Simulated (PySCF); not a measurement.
The vertical singlet excitations below were computed for one of the candidates. Level of theory: TDDFT CAM-B3LYP/def2-SVPD, vertical, gas phase, core orbitals frozen in the response (PySCF 2.14.0, density-fitted response routines). Geometries: GFN2-xTB, one conformer each.

```
state  E (eV)       f
   S1    5.39   0.331
   S2    6.67  0.0003
   S3    6.87  0.0050
   S4    6.94   0.068
   S5    7.11   0.028
   S6    7.28   0.018
   S7    7.33   0.040
   S8    7.42   0.059
```

Orbital energies (eV): HOMO-3 -11.17, HOMO-2 -11.07, HOMO-1 -10.42, HOMO -8.23, LUMO -0.38, LUMO+1 1.41, LUMO+2 1.77.

Question: Which structure fits?
A. `C/C=C/P=C/C(F)(F)F`
B. `CC1=C(C(F)(F)F)P1C`
C. `FC(F)(F)C1=CCPC1`
D. `C=C1C[C@@H](F)/C1=C/F`

Answer: D. Its S1 lies at 5.39 eV; the nearest of the others has S1 at 5.12 eV. S1 is HOMO→LUMO (98%). Löwdin shares by element: HOMO carbon 80% or more (atoms not listed hold the other 20%); LUMO carbon 68% or more (atoms not listed hold the other 32%). At the same level the other candidates give, for their lowest levels:
- `CC1=C(C(F)(F)F)P1C`: 5.12 eV (f 0.011); 5.65 eV (f 0.020); 5.79 eV (f 0.010); 6.68 eV (f 0.038); 6.70 eV (f 0.034); T1 3.94 eV; HOMO -8.34, LUMO 0.28 eV
- `C/C=C/P=C/C(F)(F)F`: 4.56 eV (f 0.009); 4.83 eV (f 0.459); 6.45 eV (f 0.037); 6.62 eV (f 0.000); 6.81 eV (f 0.209); T1 2.58 eV; HOMO -8.65, LUMO -1.33 eV
- `FC(F)(F)C1=CCPC1`: 5.98 eV (f 0.001); 6.60 eV (f 0.036); 6.73 eV (f 0.033); 6.99 eV (f 0.187); 7.32 eV (f 0.009); T1 4.23 eV; HOMO -8.77, LUMO 0.45 eV
Triplets come from the Tamm–Dancoff approximation.

Cost: 4 timed runs behind this (TDDFT CAM-B3LYP/def2-SVPD; inputs of 14 to 15 atoms) took 50 s to 2.5 min of wall time each, on one thread of Arm Neoverse V1 (where recorded). Some hosts were shared with other jobs, which can slow a run.
